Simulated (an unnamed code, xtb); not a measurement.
Molecule: SiH5, net charge -1, singlet state. SMILES: [SiH5-]

Atoms: Si1, H2, H3, H4, H5, H6. Bonds: Si1-H2, Si1-H3, Si1-H4, Si1-H5, Si1-H6.

Optimised bond lengths (Å) and angles (degrees) at several levels: GFN-FF with xtb; GFN2-xTB with xtb; HF/def2-TZVP with the unnamed code; SVWN5/def2-TZVP with the unnamed code; PBE/def2-TZVP with the unnamed code; r2SCAN/def2-TZVP with the unnamed code; B3LYP-D3(BJ)/def2-TZVP with the unnamed code.

```tsv
coordinate	GFN-FF	GFN2-xTB	HF/def2-TZVP	SVWN5/def2-TZVP	PBE/def2-TZVP	r2SCAN/def2-TZVP	B3LYP-D3(BJ)/def2-TZVP
Si1-H2	1.470	1.643	1.620	1.625	1.628	1.619	1.616
Si1-H4	1.473	1.491	1.520	1.543	1.546	1.534	1.530
H2-Si1-H3	180.0	180.0	180.0	180.0	180.0	180.0	180.0
H2-Si1-H4	90.0	90.0	90.0	90.0	90.0	90.0	90.0
H4-Si1-H5	120.0	120.0	120.0	120.0	120.0	120.0	120.0
```
